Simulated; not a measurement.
`BO[SiH2]C#C` + `B[Se]C` → `BO[SiH2]B` + `C#C[Se]C` at 400 K and 1 bar (redistribution).

Program: an electronic-structure code. Geometries: PBE0-D4/def2-TZVP. ΔE: electronic, gas phase. CCSD(T)/CBS is the MP2 limit (def2-TZVPP, def2-QZVPP) plus CCSD(T) − MP2 in def2-TZVPP, frozen cores. For Se outer-core shells are correlated without core-valence functions, which leaves a few kJ/mol of doubt a bond. Scalar relativity is left out up to krypton. Each species was taken in one conformer, which may not be the lowest.

| species | CCSD(T)/CBS energy (Eh) | H − E (kJ/mol) | S (J/(mol·K)) |
| --- | --- | --- | --- |
| `BO[SiH2]C#C` | -468.17507 | 196.9 | 378.6 |
| `B[Se]C` | -2466.56684 | 177.7 | 325.4 |
| `BO[SiH2]B` | -417.47687 | 196.4 | 367.5 |
| `C#C[Se]C` | -2517.18965 | 173.8 | 343.7 |

H − E and S are ideal-gas, rigid-rotor, harmonic terms from PBE0-D4/def2-TZVP, for one conformer and one mirror image of each species. 1 Eh = 2625.50 kJ/mol, R = 8.31446 J/(mol·K).

Question: By hand: ΔE, ΔH, ΔS and ΔG.

Answer: ΔE = (-417.47687) + (-2517.18965) − (-468.17507) − (-2466.56684) = 0.07539 Eh = 197.9 kJ/mol. Δ(H − E) = 196.4 + 173.8 − 196.9 − 177.7 = -4.4, so ΔH = 193.5 kJ/mol. ΔS = 367.5 + 343.7 − 378.6 − 325.4 = 7.2 J/(mol·K). ΔG = 193.5 − 400 × (7.2)/1000 = 190.6 kJ/mol.

Question: By hand: the equilibrium constant, and the temperature at which ΔG would vanish if ΔH and ΔS stayed fixed.

Answer: log₁₀ K = −ΔG/(RT ln 10) = -24.9. ΔG = 0 at ΔH/ΔS = 26875 K, far beyond where these terms or the molecules hold.

The number of gas molecules stays the same, so ΔS is small and ΔH decides. A doubt of 5 kJ/mol in ΔE shifts log₁₀ K by 0.7 here. Other conformers and mirror images would add mixing entropy, several J/(mol·K) or more a flexible species. Modes under 60 cm⁻¹, often nearly free rotors, make the harmonic entropy too high. These are equilibria of isolated gas molecules and say nothing of rates. Largest T1 diagnostic: 0.014 (customary marks: 0.02 for closed shells, 0.045 for open ones).

Wall-clock times of runs on species here (8 to 10 atoms): PBE0-D4/def2-TZVPP single point (4 runs), 2.9 to 4 s each; MP2/def2-QZVPP single point (3 runs), 23 to 25 s each; PBE0-D4/def2-TZVP relaxation (4 runs), 24 to 51 s each; PBE0-D4/def2-TZVP vibrational analysis (4 runs), 2.2 to 3.3 min each. They ran on 2 threads of various Arm Neoverse and Intel Xeon processors (where recorded). Some hosts were shared, so the times are rough. The program was a development build.
